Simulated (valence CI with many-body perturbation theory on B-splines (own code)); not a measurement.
# Rg XXIX: calculated level list

Method: valence CI with perturbative core correlation (CI+MBPT): five valence electrons over a frozen Dirac-Fock core [Xe] 4f14 5d10, a basis of 7 s, 7 p, 7 d, 7 f, 4 g, 2 h functions for each j, with the one-electron correlation potential Σ1, the two-electron term Σ2, the three-electron term Σ3, Breit, model QED; selected CI, second order for the rest, scaled by the run's own slope (own B-spline code, finite nucleus).

No measured spectrum was set against this ion. As an estimate, large intervals hold to a few tenths of a per cent, small ones and those within an open d or f shell to about a per cent. Among the levels kept, up to 1000 cm⁻¹ of a level comes from second order outside the variational space, and about a tenth of that is noise between levels of different J, which matters for small intervals. The start configuration was taken from a lighter ion of the sequence.

Levels 136 to 180 of 207, with energies above the lowest level, (5f5/2^4 6s) J=7/2. "Leading %" is the weight of the configuration and term that name the level; weights of strongly mixed levels are sums over their largest components and can fall short. In the jj column 3d3/2^4 stands for four electrons in 3d with j = 3/2. Lifetimes count E1, E2, E3, M1 and M2 decay at the calculated energies, and are blank where another channel may lead or the interval is too uncertain; long ones can be off by a factor of two.

```
No.  Configuration  Term     J  E (cm⁻¹)  Leading %                 Leading jj      g  Lifetime
136            5f⁵   ²D°   3/2    161020         25     5f5/2^3 5f7/2^2 (85 %)  1.320   3.83 μs
137            5f⁵   ²H°  11/2    161240         42     5f5/2^3 5f7/2^2 (86 %)  1.019   26.3 μs
138            5f⁵   ⁴H°   7/2    163330         27     5f5/2^3 5f7/2^2 (89 %)  0.948   2.04 μs
139          5f⁴6s    ⁴G   5/2    164000         26  5f5/2^2 5f7/2^2 6s (91 %)  0.995   21.6 μs
140          5f⁴6s    ⁴H   9/2    164290         23  5f5/2^2 5f7/2^2 6s (91 %)  1.155   17.4 μs
141          5f⁴6s    ²K  13/2    164470         22  5f5/2^2 5f7/2^2 6s (93 %)  1.080   17.7 μs
142          5f⁴6s    ⁴M  21/2    164940         58  5f5/2^2 5f7/2^2 6s (91 %)  1.100    759 μs
143            5f⁵   ⁴G°   7/2    164980         21     5f5/2^3 5f7/2^2 (62 %)  1.124   13.9 μs
144          5f⁴6s    ⁴G   7/2    165210         25  5f5/2^2 5f7/2^2 6s (87 %)  1.027   8.98 μs
145            5f⁵   ⁴F°   9/2    166160         24     5f5/2^3 5f7/2^2 (58 %)  1.091   5.89 μs
146            5f⁵   ²H°  11/2    166380         26     5f5/2^3 5f7/2^2 (83 %)  1.056   15.6 μs
147          5f⁴6s    ²I  11/2    167180         36  5f5/2^2 5f7/2^2 6s (91 %)  1.017   22.3 μs
148            5f⁵   ²D°   5/2    167640         34     5f5/2^3 5f7/2^2 (92 %)  1.194   11.5 μs
149         5f³6s²   ²H°   9/2    168390         22  5f5/2 5f7/2^2 6s^2 (51 %)  1.027   2.58 μs
150          5f⁴6s    ²K  13/2    170000         36  5f5/2^2 5f7/2^2 6s (86 %)  1.064   20.0 μs
151            5f⁵   ²I°  13/2    170000         30     5f5/2^3 5f7/2^2 (90 %)  1.049   32.7 μs
152          5f⁴6s    ²F   7/2    170050         23  5f5/2^2 5f7/2^2 6s (80 %)  1.143   10.7 μs
153          5f⁴6s    ⁴H  11/2    170250         24  5f5/2^2 5f7/2^2 6s (58 %)  1.159   14.6 μs
154            5f⁵   ⁴D°   3/2    173680         22     5f5/2^3 5f7/2^2 (48 %)  1.099   16.7 μs
155         5f³6s²   ⁴I°  15/2    173700         46  5f5/2 5f7/2^2 6s^2 (75 %)  1.081   10.5 μs
156          5f⁴6s    ²N  19/2    174400         55  5f5/2^2 5f7/2^2 6s (96 %)  1.001    236 μs
157          5f⁴6s    ²D   5/2    174570         28  5f5/2^2 5f7/2^2 6s (69 %)  1.297   7.81 μs
158          5f⁴6s    ⁴G   7/2    174830         35  5f5/2^2 5f7/2^2 6s (91 %)  1.012   18.2 μs
159          5f⁴6s    ⁴G   9/2    175100         41  5f5/2^2 5f7/2^2 6s (88 %)  1.070   10.8 μs
160         5f³6s²   ⁴F°   7/2    175340         26  5f5/2 5f7/2^2 6s^2 (50 %)  1.164   13.9 μs
161         5f³6s²   ²H°  11/2    175570         54  5f5/2 5f7/2^2 6s^2 (74 %)  1.084   9.00 μs
162          5f⁴6s    ²H  11/2    175660         35  5f5/2^2 5f7/2^2 6s (83 %)  1.085   6.84 μs
163            5f⁵   ⁴P°   1/2    176270         48     5f5/2^3 5f7/2^2 (87 %)  1.389   5.75 μs
164          5f⁴6s    ⁴K  11/2    178520         35  5f5/2^2 5f7/2^2 6s (96 %)  1.016   26.4 μs
165          5f⁴6s    ⁴F   7/2    178920         19  5f5/2^2 5f7/2^2 6s (83 %)  1.129   4.65 μs
166          5f⁴6s    ⁴I   9/2    179300         26  5f5/2^2 5f7/2^2 6s (84 %)  1.027   4.69 μs
167            5f⁵   ⁶H°  13/2    179500         34     5f5/2^2 5f7/2^3 (57 %)  1.098   37.5 μs
168          5f⁴6s    ⁴K  15/2    179820         55  5f5/2^2 5f7/2^2 6s (85 %)  1.097   17.9 μs
169          5f⁴6s    ⁴G   5/2    179980         45  5f5/2^2 5f7/2^2 6s (86 %)  0.821   5.00 μs
170            5f⁵   ⁴I°  11/2    180540         28     5f5/2^2 5f7/2^3 (70 %)  1.072   11.6 μs
171            5f⁵   ⁶P°   7/2    181150         24     5f5/2^3 5f7/2^2 (48 %)  1.182   2.57 μs
172          5f⁴6s    ⁴K  17/2    181220         50  5f5/2^2 5f7/2^2 6s (95 %)  1.112   36.6 μs
173            5f⁵   ⁶H°  15/2    182260         36     5f5/2^2 5f7/2^3 (84 %)  1.097   47.2 μs
174          5f⁴6s    ⁴D   3/2    182620         33  5f5/2^2 5f7/2^2 6s (90 %)  0.998   7.78 μs
175          5f⁴6s    ⁴P   1/2    182700         31  5f5/2^2 5f7/2^2 6s (85 %)  2.216   17.8 μs
176         5f³6s²   ⁴D°   7/2    183130         47  5f5/2^2 5f7/2 6s^2 (39 %)  1.221   7.60 μs
177          5f⁴6s    ²H   9/2    183810         35  5f5/2^2 5f7/2^2 6s (86 %)  1.033   15.1 μs
178         5f³6s²   ⁴S°   3/2    183890         20  5f5/2 5f7/2^2 6s^2 (47 %)  1.261   13.3 μs
179            5f⁵   ⁴G°   9/2    184780         20     5f5/2^3 5f7/2^2 (56 %)  1.041   4.42 μs
180          5f⁴6s    ²G   7/2    185090         42  5f5/2^2 5f7/2^2 6s (85 %)  0.996   3.31 μs
```

Where two levels of one J and parity lie close, their mixing, g and order are uncertain.

Time and hardware: the run behind this took 22 min on one thread of Intel Xeon at 2.3 GHz. The host was shared with other jobs, which can slow a run.
